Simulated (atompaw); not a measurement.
**Cutoff test, phosphorus, PAW (atompaw)**

P (Z = 15), PAW, made with atompaw 4.2.0.5 (PBE, scalar-relativistic). Core [Ne], reference 3s2 3p3. Waves: 3s (bound): rc 2.05 bohr; 3s channel at 3.95 Ry: rc 2.05 bohr; 3p (bound): rc 2.05 bohr; 3p channel at 1.65 Ry: rc 2.05 bohr; 3d channel at -0.1 Ry: rc 1.60 bohr; 3d channel at 1 Ry: rc 1.60 bohr. Local part: bessel scheme, radius 1.90 bohr. Core correction: smooth core density matched at 1.15 bohr. Augmentation charge: besselshape compensation charge, radius 2.05 bohr; PAW radius 2.05 bohr; waves and projectors: custom polynom vanderbiltortho.

The pseudo-atom Hamiltonian at the reference potential is diagonalised in spherical Bessel functions j_l(qr) that vanish at 20 bohr, with q² up to the cutoff. All-electron valence levels (Ry): 3s -1.0267, 3p -0.4047.

**Question.** How do the lowest levels (Ry) of each channel move with the cutoff, and are there ghosts?

**Answer.**

```tsv
cutoff (Ry)	s #1	s #2	p #1	d #1	f #1	f #2	Σ f·Δε (mRy)
8	-1.0252	-0.0279	-0.3995	0.0639	0.1141	0.2422	18.8
10	-1.0259	-0.0279	-0.4035	0.0638	0.1141	0.2422	5.3
12	-1.0265	-0.0279	-0.4046	0.0637	0.1141	0.2422	1.1
15	-1.0267	-0.0279	-0.4047	0.0636	0.1141	0.2422	0.2
18	-1.0267	-0.0279	-0.4047	0.0636	0.1141	0.2422	0.2
21	-1.0267	-0.0279	-0.4047	0.0635	0.1141	0.2422	0.1
400	-1.0267	-0.0280	-0.4047	0.0635	0.1141	0.2422	0.0
```

Result: no extra level below or beside the all-electron valence levels (s, p, d, f tested); 10 mRy is reached at 10 Ry and 1 mRy at 15 Ry.

The atompaw run behind this needed 2.8 s of wall time on one thread (processor not recorded).
